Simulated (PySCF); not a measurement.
The PySCF input:
```python
from pyscf import gto, scf, dft, solvent

mol = gto.M(
    atom='''
B     0.04893031    0.12657355    0.00518969
O     0.41382625    1.34580804   -0.43672345
C     0.23389499    1.78225074   -1.76985473
H    -0.55996277    2.53167571   -1.78859000
H     1.16962825    2.23406818   -2.10203084
H    -0.03279309    0.95030325   -2.42145500
O    -0.51835813   -0.78335210   -0.80592161
C    -0.90888969   -2.08506391   -0.43401393
H    -0.88186704   -2.21802842    0.64983909
H    -1.92396504   -2.24983714   -0.79902919
H    -0.23243105   -2.80346404   -0.90239409
S     0.38784550   -0.17401170    1.78089644
H     0.89743449    1.02383345    2.00774076
''',
    basis='6-31g',
    verbose=4,
)

mf = dft.RKS(mol)
mf.xc = 'm062x'
mf = mf.PCM()
mf.with_solvent.method = 'IEF-PCM'
mf.with_solvent.eps = 32.613
mf.with_solvent.vdw_scale = 1.4
mf.kernel()
```

**Question.** What does this run give for the number of basis functions, Mulliken (on the basis functions themselves) charges in atom order, dipole moment?

**Answer.** 
```json
{
 "number_of_basis_functions": "72",
 "Mulliken (on the basis functions themselves) charges in atom order": "B1 0.51, O2 -0.58, C3 -0.20, H4 0.18, H5 0.18, H6 0.18, O7 -0.58, C8 -0.20, H9 0.18, H10 0.19, H11 0.19, S12 -0.16, H13 0.10",
 "dipole_moment": "2.50 D"
}
```

**Question.** Roughly what does it cost on one core?

**Answer.** roughly 60 core-seconds.
